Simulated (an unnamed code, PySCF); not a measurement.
Molecule: dichloro(ethynyl)borane, C₂HBCl₂, charge 0, multiplicity 1. SMILES: C#CB(Cl)Cl
Geometry from a B3LYP-D3(BJ)/def2-TZVP (unnamed code) optimisation:
```xyz
6

C      2.6767    -0.4806    -0.2009
C      1.4936    -0.2681    -0.1121
B      0.0176    -0.0032    -0.0013
Cl    -0.6291     1.5711    -0.4144
Cl    -1.0668    -1.2666     0.5418
H      3.7210    -0.6680    -0.2793
```
Charge 0, spin multiplicity 1.

Harmonic wavenumbers (cm⁻¹) at B3LYP/6-31G* (unnamed code, at its own minimum) and at B3LYP-D3(BJ)/def2-TZVP (PySCF, at the structure above). 6-31G* holds six Cartesian d functions. Modes are numbered in rising order, 12 in all, and paired by that order; shown are modes over 250 cm⁻¹ that lie over 6 % from every other mode at both levels, one of each degenerate set, at most eight drawn at random. The second level is harmonic too, so this factor is not the one that brings values to measured fundamentals.

| mode | B3LYP/6-31G* (x) | B3LYP-D3(BJ)/def2-TZVP (y) |
|---|---|---|
| 3 | 261 | 256 |
| 4 | 452 | 449 |
| 5 | 497 | 496 |
| 7 | 653 | 682 |
| 8 | 735 | 763 |
| 10 | 1101 | 1085 |
| 11 | 2189 | 2179 |

### Question
Fit one scale factor, y = λ·x, by least squares, and use it for mode 6, which lies at 541 cm⁻¹ at B3LYP/6-31G*.

### Answer
λ = Σxy/Σx² = 7486843/7489990 = 0.9996; the rows scatter about it by 17 cm⁻¹ (root mean square). Prediction for mode 6: 541 cm⁻¹. The wavenumber at B3LYP-D3(BJ)/def2-TZVP is 540 cm⁻¹, so the fit misses by +1 cm⁻¹, against +1 cm⁻¹ without it. The fit is meant for this molecule alone.
